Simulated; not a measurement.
Reactions of `ClB[SeH]`.

Program: an electronic-structure code. Geometries: PBE0-D4/def2-TZVP. ΔE: electronic, gas phase. CBS: MP2 limit from def2 TZ/QZ plus the TZ coupled-cluster correction, frozen cores. This one scheme is used for every species. For Se outer-core shells are correlated without core-valence functions, which leaves a few kJ/mol of doubt a bond. Scalar relativity is left out up to krypton. Each species was taken in one conformer, which may not be the lowest.

Question: Order these by ΔE at CCSD(T)/CBS, lowest first. (Estimate.)
A. `ClB[SeH]` + `N=C=CF` → `N=C=C(F)[SeH]` + `BCl`
B. `ClB[SeH]` + `NCBF` → `NCBCl` + `FB[SeH]`
C. `ClB[SeH]` + `OCC[SiH2]S` → `S[SiH2]C[SeH]` + `OCBCl`
D. `ClB[SeH]` + `BC[SiH3]` → `BC([SiH3])BCl` + H₂Se
E. `ClB[SeH]` + `BBC` → `BB(C)BCl` + H₂Se
F. `ClB[SeH]` + `[OH][AlH][OH]` → `[OH][Al]([OH])[SeH]` + `BCl`
G. `ClB[SeH]` + `C[SiH](F)Cl` → `C[Si](F)(Cl)[SeH]` + `BCl`

Answer: F (-0.37 eV), B (+0.03 eV), G (+0.14 eV), D (+0.41 eV), E (+0.82 eV), C (+0.93 eV), A (+1.22 eV).

Largest T1 diagnostic: 0.014, for `N=C=CF`.

Wall-clock times of runs on species here: PBE0-D4/def2-TZVP vibrational analysis (15 runs), 3.1 s to 5.4 min each. They ran on 2 to 4 threads of various AMD EPYC, Arm Neoverse and Intel Xeon processors (where recorded). Some shared hosts; development build.
